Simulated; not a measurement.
Relaxation path of [BHF]+ (start shape: bent 90). Method: frozen-core CCSD(T)/def2-TZVP, restricted.

```xyz
3

B      0.0619     0.0000    -0.6093
H      0.8830     0.0000     0.2118
F     -0.9449     0.0000     0.3975
```
Charge +1, spin multiplicity 1.

Energy above the end point at the optimiser's evaluations (trial steps that it rejected included):

(evaluation, kcal/mol): (1, 80.60); (2, 38.60); (3, 35.62); (4, 2.23); (5, 0.03); (6, 0.02); (7, 0.00); (8, 0.00)

Distances along the way (Å):

| evaluation | B1–F3 | B1–H2 |
|---|---|---|
| 1 | 1.42 | 1.16 |
| 2 | 1.32 | 1.24 |
| 3 | 1.09 | 1.24 |
| 5 | 1.21 | 1.18 |
| 6 | 1.22 | 1.18 |
| 8 | 1.22 | 1.18 |

Outcome: the intended bonds are there, in a shape that is linear; minimum (C∞v).
